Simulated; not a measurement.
Sg IV, 103 electrons, occupied as [Rn] 5f14 6d3 (the NIST ground configuration). Method: Dirac Kohn-Sham, PBE, spin-unpolarised, spherical densities, point nucleus; open shells are shared between the two j in proportion to 2j + 1; computed with a radial shooting solver on a logarithmic mesh with Libxc functionals.

Normalised radial functions P(r) = r R(r) (large component), r in bohr:

```
   r/bohr * 6s1/2 (the largest magnitude, 1.17, reaches the edge; | marks zero)
0.0006496                             | *
0.0007623                             | *
0.0008874                             |  *
 0.001041                             |  *
 0.001222                             |  *
 0.001423                             |  *
  0.00167                             |  *
 0.001944                             |   *
 0.002281                             |   *
 0.002677                             |   *
 0.003116                             |   *
 0.003657                             |   *
 0.004257                             |   *
 0.004996                             |   *
 0.005862                             |  *
 0.006825                             |  *
 0.008009                             | *
 0.009324                             |*
  0.01094                             *
  0.01284                            *|
  0.01495                           * |
  0.01754                          *  |
  0.02042                        *    |
  0.02396                        *    |
  0.02812                       *     |
  0.03274                        *    |
  0.03842                         *   |
  0.04473                           * |
  0.05249                             |*
  0.06159                             |   *
   0.0717                             |      *
  0.08415                             |       *
  0.09875                             |      *
    0.115                             |   *
   0.1349                           * |
    0.157                      *      |
   0.1843                   *         |
   0.2163                   *         |
   0.2518                        *    |
   0.2955                             |  *
    0.344                             |          *
   0.4037                             |              *
   0.4737                             |            *
   0.5514                             |    *
   0.6471                      *      |
   0.7534           *                 |
   0.8841    *                        |
    1.037  *                          |
    1.208     *                       |
    1.417           *                 |
     1.65                 *           |
    1.936                       *     |
    2.272                          *  |
    2.645                            *|
    3.104                             *
    3.614                             *
    4.241                             *
    4.977                             *
    5.794                             *
    6.799                             *
    7.915                             *
    9.289                             *
```

6s1/2: eigenvalue -118.36 eV, 5 radial nodes at r = 0.0115, 0.0496, 0.129, 0.280, 0.590 bohr, <r> = 1.08 bohr, 90 % of the charge inside 1.53 bohr.

The run behind this took 0.23 s on one thread (processor not recorded).
